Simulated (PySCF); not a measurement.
## Cm⁹¹⁺: ionisation energy

Cm⁹¹⁺ [He] 2s2 2p1 (2P) → Cm⁹²⁺ [He] 2s2 (1S), as a difference of total energies. Calculation: PySCF 2.14, in an even-tempered Gaussian basis (18 s from 82 bohr⁻², ratio 2.2; 13 p from 110 bohr⁻², ratio 2.2; 5 d from 390 bohr⁻², ratio 2.4; 5 f from 580 bohr⁻², ratio 2.4; 4 g from 870 bohr⁻², ratio 2.4); scalar relativity by spin-free X2C-1e. Correlated levels: nothing frozen; virtual orbitals above 40 to 60 times the deepest correlated orbital energy dropped. The calculations carry no spin-orbit coupling.

```csv
method,ionisation energy (eV)
UHF,31597.1
LDA,31581.3
PBE,31600.0
PBE0,31599.5
r2SCAN,31605.4
PW91,31602.8
r2SCANh,31604.7
MP2 (all electrons),31597.5
SCS-MP2 (all electrons),31597.3
```

A first-order spin-orbit estimate (lowest level to lowest level, LS coupling) adds 2915.5 eV.

For this ion Breit and QED terms and the two-electron picture change, all absent here, outweigh the differences among the correlated methods.

First order in ζ underestimates the shift of j = l − 1/2 levels at high Z.

For comparison: 35200 ± 300 eV (theoretical estimate listed by NIST; NIST Atomic Spectra Database, ionization energies).
